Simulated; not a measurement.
Species: BBr2, charge 1, singlet. BBr2+ (parent SMILES Br[B]Br, singlet).
B3LYP-D3(BJ)/def2-TZVP minimum from the program:
```
B
Br 1 1.7665
Br 1 1.7665 2 180.00
```
Charge +1, spin multiplicity 1.

Total energies in cc-pVTZ, 16 correlated electrons, 29 frozen orbitals. UHF or UKS for unpaired electrons; spin-orbit terms are left out. Correlated methods leave the cores frozen (noble-gas shells, and filled d and f shells in the p block). No relativity. Spin-orbit terms, left out, reach several kcal/mol for Br and I, and more for heavier atoms. The spin of BBr2+ (parent SMILES Br[B]Br, singlet) was assumed, and the state is the lowest solution found for it.

| method | program | energy (Eh) | minus CCSDT(Q) (mEh) |
|---|---|---|---|
| HF | unnamed code | -5169.36674 | 443.52 |
| MP2 | unnamed code | -5169.76000 | 50.27 |
| CCSD | unnamed code | -5169.78669 | 23.58 |
| CCSD(T) | unnamed code | -5169.80813 | 2.14 |
| CCSDT(Q) | unnamed code | -5169.81027 | 0.00 |

Rough core times of the program's runs on a shared machine: CCSD(T) under 20 s, CCSDT(Q) 8 min.
